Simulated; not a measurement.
Cd V, 44 electrons, occupied as [Kr] 4d8 (the NIST ground configuration). Calculated with a radial shooting solver on a logarithmic mesh with Libxc functionals: scalar-relativistic Kohn-Sham, PBEsol, spin-polarised, spherical densities, finite nucleus; open shells are filled with parallel spins first (spin-orbit coupling, left out, can overturn this in heavy ions); Fermi nuclear charge, rms radius 4.6087 fm.

X-ray form factor f0, the Fourier transform of the density (f0(0) = 44):

sin(theta)/lambda (1/angstrom),f0 (electrons)
0.05,43.583
0.1,42.385
0.15,40.551
0.2,38.281
0.25,35.788
0.3,33.258
0.4,28.609
0.5,24.893
0.6,22.113
0.8,18.377
1,15.651
1.25,12.640
1.5,10.081
2,6.861

The run behind this took 0.23 s of wall time on one thread (processor not recorded).
